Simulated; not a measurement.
Reaction: I2 (SMILES II) → I2+ (parent SMILES II, doublet) + e-
Each species at its own B3LYP-D3(BJ)/def2-TZVP minimum.

Total energies in hartree. Open shells are spin-unrestricted; no spin-orbit coupling. Cores are frozen in correlated methods (noble-gas shells, and filled d and f shells in the p block). Past Kr the def2 sets carry scalar-relativistic core potentials. Spin-orbit terms, left out, reach several kcal/mol for Br and I, and more for heavier atoms. The determinant of I2+ (parent SMILES II, doublet) is a saddle point of the SCF energy; a lower one exists, which strains HF and MP2. The spin of I2+ (parent SMILES II, doublet) was assumed. The saddle point was kept because it gives a lower CCSD energy than the lower determinant.

| species | HF/def2-TZVPP | CCSD(T)/def2-TZVPP | HF/def2-QZVPP | CCSD(T)/def2-QZVPP | CCSDT(Q)/def2-TZVPP |
|---|---|---|---|---|---|
| 1: I2 (molecular iodine, SMILES II) | -593.33907 | -593.65251 | -593.34289 | -593.69855 | -593.65412 |
| 2: I2+ (parent SMILES II, doublet) | -593.00568 | -593.30642 | -593.01023 | -593.34777 | -593.30855 |

Problem. Work out the adiabatic ionisation energy (electronic) in eV: take Hartree-Fock from def2-QZVPP, extrapolate the CCSD(T) correlation energy as X^-3 (X = 3, 4), and add CCSDT(Q) - CCSD(T) in def2-TZVPP. 1 hartree = 27.211 eV.

Solution. 
Species 1: correlation (64·(-0.35566) - 27·(-0.31344))/37 = -0.38647; step -0.00161; E1 = -593.34289 + (-0.38647) + (-0.00161) = -593.73097
Species 2: correlation (64·(-0.33754) - 27·(-0.30074))/37 = -0.36439; step -0.00213; E2 = -593.01023 + (-0.36439) + (-0.00213) = -593.37675
-1·E1 +1·E2 = 0.35422 hartree = 9.64 eV.
